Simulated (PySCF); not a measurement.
C$_{3}$H$_{3}$ (SMILES C#C[CH2]), doublet, geometry from GFN2-xTB; R2SCAN/6-311G** (PySCF).

This input is right and runs as meant.

The PySCF input:
```python
from pyscf import gto, scf, dft

mol = gto.M(
    atom='''
C     0.00115726    0.01003220    0.11038988
C     0.01388675    0.12038277    1.32463807
C    -0.01295680   -0.11232118   -1.23593195
H     0.02483153    0.21526197    2.36864642
H     0.90225786   -0.24555186   -1.78366465
H    -0.93961264   -0.07827287   -1.77955781
''',
    basis='6-311g**',
    spin=1,
    verbose=3,
)

mf = dft.UKS(mol)
mf.xc = 'r2scan'
mf.kernel()
mf.analyze()
```

It converges to -115.95902 Eh.

Edit:
```diff
     spin=1,
+    charge=1,
 )
```

What does the program do after this edit?

The charge was typed as 1. The run stops with an error: `RuntimeError: Electron number 20 and spin 1 are not consistent`.

Edit:
```diff
-H     0.90225786   -0.24555186   -1.78366465
+H     0.12432540   -0.13230578   -1.31809185
```

What does the program do after this edit?

Atom 5 was placed far too close to atom 3. The run ends without an error, but with the wrong result: -105.91050 Eh against -115.95902 Eh for the correct input (10.05 Eh). Signs: nuclear repulsion 71.68 Eh in place of 53.83 Eh.

Edit:
```diff
-H     0.02483153    0.21526197    2.36864642
```

Predict the outcome of the edited job.

The line of atom 4 (H) was lost. The run stops with an error: `RuntimeError: Electron number 20 and spin 1 are not consistent`.

Edit:
```diff
 mf.xc = 'r2scan'
+mf.max_cycles = 200
+mf.conv_tol = 1e-2
 mf.kernel()
```

What happens when this is run?

mf.max_cycles is no attribute (max_cycle is), and conv_tol is loose. The run ends without an error, but with the wrong result: -115.95513 Eh against -115.95902 Eh for the correct input (2.44 kcal/mol). Signs: <S^2> 0.77 in place of 0.78.
